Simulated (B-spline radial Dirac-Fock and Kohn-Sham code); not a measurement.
Model: Dirac-Fock ΔSCF + Breit + QED. Program: a radial atomic solver. Free atoms and ions in their tabulated ground configurations, energies from the vacuum level.

Q: Order these levels by binding energy, lowest first.
A. Co⁴⁺ 3p1/2
B. Ru²⁺ 3d3/2
C. Lr⁴⁺ 5d3/2
D. Ac 5p3/2
E. V⁵⁺ 3s
F. Rb⁺ 3p1/2

A: A (140.6 eV), E (161.7 eV), D (183.0 eV), C (231.0 eV), F (263.8 eV), B (314.8 eV).

Values without a named source are computed, but for edge energies of neutral atoms, which are taken from tables.
